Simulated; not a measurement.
Values are calculated unless marked as measured or tabulated.
Ionisation of the seaborgium ion Sg8+, [Rn] 5f12, to Sg9+, [Rn] 5f11, under several functionals. Dirac Kohn-Sham, spin-unpolarised, spherical densities, point nucleus; open shells fill j = l - 1/2 first; a radial shooting solver on a logarithmic mesh with Libxc functionals. Known Delta-SCF values: PW91 152.57 eV; AM05 152.55 eV. What does revPBE give, and what is its highest occupied eigenvalue?

Answer. 152.45 eV by Delta-SCF; the 6p3/2 eigenvalue is -137.41 eV. NIST: 152 eV (theoretical).

Beside tabulated values, note that spin-unpolarised runs miss the spin-polarisation part of the exchange energy of open shells.

Time and hardware: 8 timed runs behind this took 0.26 to 0.3 s of wall time each (median 0.29 s), on one thread (processor not recorded).
